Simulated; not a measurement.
Reaction: BNH2F (SMILES N[B]F, doublet) → BNH2F (SMILES B(F)[NH], doublet)
Each species at its own B3LYP-D3(BJ)/def2-TZVP minimum, one conformer.

Quantity: isomerisation energy (enthalpy at 298 K, B3LYP-D3(BJ) rigid-rotor harmonic-oscillator terms), in kcal/mol. UHF or UKS for unpaired electrons; spin-orbit terms are left out. CBS(X,Y): correlation extrapolated as X^-3, Hartree-Fock from the larger set. A bracket is a step between two methods taken in the basis named. The functionals are non-relativistic, so their differences from the composite value below include any scalar relativity. Double hybrids freeze cores in their MP2 part. 'core' is core correlation in cc-pwCVTZ, 'X2C' scalar relativity in cc-pVTZ-DK, both at CCSD(T).

CCSD(T)/CBS(cc-pVTZ,cc-pVQZ) + [CCSDT(Q) - CCSD(T)]/cc-pVDZ + core + X2C gives 11.7 kcal/mol.

Task: What does PBE/def2-TZVPD give here, and how do the other levels compare?

Result: PBE gives 12.6 kcal/mol, 0.9 kcal/mol above it. Differences of the others: r2SCAN/def2-TZVPD -0.6; B3LYP/def2-TZVPD -2.4; PBE0/def2-TZVPD 0.3; wB97M-V/def2-TZVPD -2.1; B2PLYP/def2-TZVPD -1.1; CCSD(T)/CBS(cc-pVTZ,cc-pVQZ) + core + X2C 0.1 kcal/mol. Closer than PBE to the CCSDT(Q)-corrected composite, itself a computed level: r2SCAN/def2-TZVPD, PBE0/def2-TZVPD, CCSD(T)/CBS(cc-pVTZ,cc-pVQZ) + core + X2C.
